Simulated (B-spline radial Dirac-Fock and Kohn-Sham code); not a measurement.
## Energy-loss ionisation edge M4 of Bh

System: the free bohrium atom, configuration 1s2 2s2 2p6 3s2 3p6 3d10 4s2 4p6 4d10 4f14 5s2 5p6 5d10 5f14 6s2 6p6 6d5 7s2 (predicted ground configuration). The computed values come from a radial finite-basis atomic code: the first Born approximation with generalised oscillator strengths from a Dirac-Hartree-Slater potential (longitudinal and transverse terms; continuum final states only, so no white lines or fine structure). The edge is taken at 5802.9 eV (orbital energy of the model).

Edge shape dσ/dE in barn per eV:

```csv
E − edge (eV),"80 kV, 100 mrad","120 kV, 100 mrad","200 kV, 10 mrad"
1,0.0183,0.0188,0.00120
3,0.0241,0.0246,0.00167
6,0.0413,0.0416,0.00319
10,0.0833,0.0830,0.00701
15,0.150,0.148,0.0131
20,0.197,0.196,0.0174
30,0.238,0.236,0.0212
40,0.259,0.256,0.0230
50,0.273,0.270,0.0243
65,0.283,0.280,0.0250
80,0.285,0.282,0.0250
100,0.285,0.283,0.0249
125,0.285,0.283,0.0246
150,0.282,0.280,0.0242
200,0.273,0.272,0.0231
250,0.265,0.264,0.0221
300,0.256,0.256,0.0212
```

For the first setting the maximum lies 125 eV above the edge, a delayed edge: the centrifugal barrier keeps slow electrons of high angular momentum away from the core. The intensity 300 eV above the edge is 90 % of the maximum.
